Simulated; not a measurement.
Reactions of C$_{4}$H$_{5}$B, SMILES `BC=C=C=C`.

Isolated molecules relaxed with PBE0-D4/def2-TZVP; ΔE leaves out vibrations. CCSD(T)/CBS is the MP2 limit (def2-TZVPP, def2-QZVPP) plus CCSD(T) − MP2 in def2-TZVPP, frozen cores. This one scheme is used for every species, atoms too. Functionals use def2-TZVPP. No spin–orbit coupling; open shells (•) take unrestricted orbitals. Spin–orbit coupling would lower the free atoms: a little for B, C. For Se outer-core shells are correlated without core-valence functions, so the limit isn't a true one: a few kJ/mol of doubt a bond, and 10 to 20 or more in all where bonds break to atoms. Scalar relativity is left out up to krypton. One conformer a species, not always the lowest.

| reaction | r2SCAN-D4 (kJ/mol) |
| --- | --- |
| `BC=C=C=C` + H₂ → `C=C=C=C` + BH₃ | 33 |
| `BC=C=C=C` + H–F → `C=C=C=CF` + BH₃ | 124 |
| `BC=C=C=C` + `Cl[SiH2][SeH]` → `B[Se][SiH2]Cl` + `C=C=C=C` | -53 |
| `BC=C=C=C` + `N=C(O)[SiH3]` → `B/N=C(/O)[SiH3]` + `C=C=C=C` | -79 |
| `BC=C=C=C` → B• + 4 C• + 5 H• | 4335 |
| `BC=C=C=C` + `O[SiH](S)Cl` → `BO[SiH](S)Cl` + `C=C=C=C` | -90 |
| `BC=C=C=C` + `[CH2]1[NH][AlH]1` → `B[N]1[CH2][AlH]1` + `C=C=C=C` | -103 |
| `BC=C=C=C` + `CNBN` → `BNBNC` + `C=C=C=C` | -80 |
| `BC=C=C=C` + `C1CC1` → `BC1CC1` + `C=C=C=C` | 8 |

Give the CCSD(T)/CBS values in the same order. (Estimate.)

The program gave: 23, 136, -58, -72, 4261, -95, -103, -86, 5 kJ/mol.

Largest T1 diagnostic: 0.015, for `B/N=C(/O)[SiH3]`.

Wall-clock times of runs on species here (2 to 13 atoms): CCSD(T)/def2-QZVPP single point (3 runs), 0.15 to 4.6 s each on 2 threads; PBE0-D4/def2-TZVP vibrational analysis (16 runs), 0.15 s to 2.6 min each on 2 to 4 threads. They ran on various Arm Neoverse and Intel Xeon processors (where recorded). Some hosts were shared, and the program was a development build.
